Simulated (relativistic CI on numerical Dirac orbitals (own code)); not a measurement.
# Sensitivity of the levels of Ts50+ to α and to the nuclear radius

Calculated at this level of theory: Dirac-Coulomb-Breit CI, separate exchange-only KLI orbitals for each configuration, derivatives by finite differences, unscaled Slater integrals, QED left out (own radial code, finite nucleus).

Configuration list (outside the closed core [Kr] 4d10 4f14): 5s2 5p5, 5s2 5p4 5d, 5s 5p6, 5s2 5p4 5f, 5s 5p5 5d, 5s 5p5 5f. Double excitations out of closed p, d and f shells are left out; levels of such configurations are missing from the list, as are those of other unlisted configurations, and high levels can miss mixing partners.

With x = (α/α₀)² − 1 an excitation energy changes as ω = ω₀ + qx; K = 2q/ω₀ is the relative enhancement. Terms are leading LS components, so labels can repeat. The field-shift factor is F = δν/δ⟨r²⟩ for the transition from the lowest level.

Lowest level 5s2 5p5 2P°_3/2.

```
             Level  ω₀ (cm⁻¹)   q (cm⁻¹)      K  F (GHz/fm²)
 5s2 5p4 5d 2D_3/2    1461476     109800   0.15          513
 5s2 5p4 5d 4D_5/2    1489404     118200  0.159          514
 5s2 5p4 5d 4P_1/2    1493475     118200  0.158          467
 5s2 5p4 5d 2F_7/2    1500122     111000  0.148          504
 5s2 5p4 5d 2D_3/2    1570003     116400  0.148          521
 5s2 5p4 5d 2F_7/2    1918184     574600  0.599          757
 5s2 5p4 5d 4F_9/2    1924305     573900  0.597          753
 5s2 5p4 5d 2P_1/2    1968960     589000  0.598          589
 5s2 5p4 5d 2D_5/2    2030408     575200  0.567          787
 5s2 5p4 5d 2P_3/2    2085721     583000  0.559          754
 5s2 5p4 5d 2D_5/2    2116809     586600  0.554          719
   5s2 5p5 2P°_1/2    2885485  5.473e+06   3.79       -15800
5s2 5p4 5f 2F°_5/2    3822665     597200  0.312          955
```

At this charge energies of transitions that change n are usually good to better than 1 %, and those within a shell (Δn = 0) to a few per cent.
